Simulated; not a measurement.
# Nudged elastic band run: BF2GaH2

input.yaml

```yaml
crystal:
  periodic: [false, false, false]
  atoms:
    - { symbol: F, position_ang: [1.036356, -1.497411, -1.135] }
    - { symbol: B, position_ang: [0.908569, -0.268818, -0.679367] }
    - { symbol: Ga, position_ang: [-0.685344, 0.194502, 0.677253] }
    - { symbol: F, position_ang: [-2.080812, 0.956601, -0.070796] }
    - { symbol: H, position_ang: [1.719538, 0.532463, -1.064531] }
    - { symbol: H, position_ang: [-0.856307, 0.018664, 2.226141] }
basis:
  gaussian: { orbitals: def2-SVP }
hamiltonian:
  xc: hf
neb:
  order_check: false
  images: 9
  f_tol: 0.05
  max_iterations: 60
  initial_path: idpp
  final_atoms:
    - { symbol: F, position_ang: [2.06105115, 0.15777216, -0.54280322] }
    - { symbol: B, position_ang: [0.85793377, -0.35037471, -0.70882918] }
    - { symbol: Ga, position_ang: [-0.70377507, 0.167872, 0.66581446] }
    - { symbol: F, position_ang: [-1.7874806, 1.43094537, 0.10254739] }
    - { symbol: H, position_ang: [0.71586569, -1.09268718, -1.64457365] }
    - { symbol: H, position_ang: [-1.10159494, -0.37752664, 2.0815442] }
```

Command:

```bash
$ dft run input.yaml --threads 1 --pin off --max-ram 2048MiB --backend cpu --events-out ev --progress --plain --runs-dir out
```

Output, in part (warnings, iteration lines, the closing report on the highest movable image, with atoms numbered from 0):

```
NEB end point (image 0): max|allowed force component| = 1.378e-2 eV/Å (the criterion of neb.relax_end_points is 1.000e-2)
NEB end point (image 10): max|allowed force component| = 1.178e-3 eV/Å (the criterion of neb.relax_end_points is 1.000e-2)
NEB iter   1: max|band force component| = 7.817e-1 eV/Å  barrier→ = 0.0842 eV  barrier← = 0.0842 eV  Δτ_max = 0.1381 Å  (397 SCF iters)
NEB iter   2: max|band force component| = 4.590e-1 eV/Å  barrier→ = 0.0484 eV  barrier← = 0.0484 eV  CI = image 4  Δτ_max = 0.0715 Å  (321 SCF iters)
NEB iter   3: max|band force component| = 3.711e-1 eV/Å  barrier→ = 0.0355 eV  barrier← = 0.0355 eV  CI = image 5  Δτ_max = 0.0480 Å  (324 SCF iters)
NEB iter   4: max|band force component| = 2.779e-1 eV/Å  barrier→ = 0.0306 eV  barrier← = 0.0306 eV  CI = image 4  Δτ_max = 0.0389 Å  (321 SCF iters)
NEB iter   5: max|band force component| = 1.190e-1 eV/Å  barrier→ = 0.0281 eV  barrier← = 0.0281 eV  CI = image 5  Δτ_max = 0.0287 Å  (321 SCF iters)
NEB iter   6: max|band force component| = 6.765e-2 eV/Å  barrier→ = 0.0261 eV  barrier← = 0.0262 eV  CI = image 5  Δτ_max = 0.0093 Å  (320 SCF iters)
NEB iter   7: max|band force component| = 5.521e-2 eV/Å  barrier→ = 0.0258 eV  barrier← = 0.0258 eV  CI = image 5  Δτ_max = 0.0149 Å  (323 SCF iters)
NEB iter   8: max|band force component| = 2.370e-2 eV/Å  barrier→ = 0.0254 eV  barrier← = 0.0254 eV  CI = image 5  Δτ_max = 0.0000 Å  (834 SCF iters)
Total energy: -58439.52392239 eV, -2147.6128924158 hartree
Atom 0 at     1.492964    -1.470535    -0.569119 Å, force     0.010606    -0.009754    -0.004036 eV/Å
Atom 1 at     0.795452    -0.374925    -0.775341 Å, force    -0.018513     0.016770     0.009638 eV/Å
Atom 2 at    -0.651732     0.231327     0.699311 Å, force     0.007011    -0.015601     0.005561 eV/Å
Atom 3 at    -1.499316     1.724224     0.330269 Å, force    -0.006073     0.010922    -0.001850 eV/Å
Atom 4 at     1.015588     0.226601    -1.791148 Å, force     0.006728    -0.005282    -0.005399 eV/Å
Atom 5 at    -1.110956    -0.400691     2.059728 Å, force     0.000241     0.002946    -0.003914 eV/Å
Dipole moment:     0.226460    -0.301480    -0.012954 e Å
```

The run converged. A vibrational analysis at the climbing image gives one clearly imaginary mode, 41i cm⁻¹: a first-order saddle point.

Final band (atoms are numbered from 1 in the order of the input):

| image | path coordinate (Å) | energy (eV) | dihedral F1–B2–Ga3–H6 (°) |
| --- | --- | --- | --- |
| 0 | 0.00 | 0.000 | 82 |
| 1 | 0.34 | 0.003 | 65 |
| 2 | 0.69 | 0.010 | 49 |
| 3 | 1.03 | 0.018 | 32 |
| 4 | 1.38 | 0.024 | 16 |
| 5 | 1.72 | 0.025 | -1 |
| 6 | 2.06 | 0.023 | -17 |
| 7 | 2.39 | 0.017 | -34 |
| 8 | 2.73 | 0.009 | -50 |
| 9 | 3.07 | 0.003 | -66 |
| 10 | 3.41 | 0.000 | -83 |

The run took 87 s on 1 thread of Arm Neoverse V2 (shared host), peak memory 0.16 GiB.
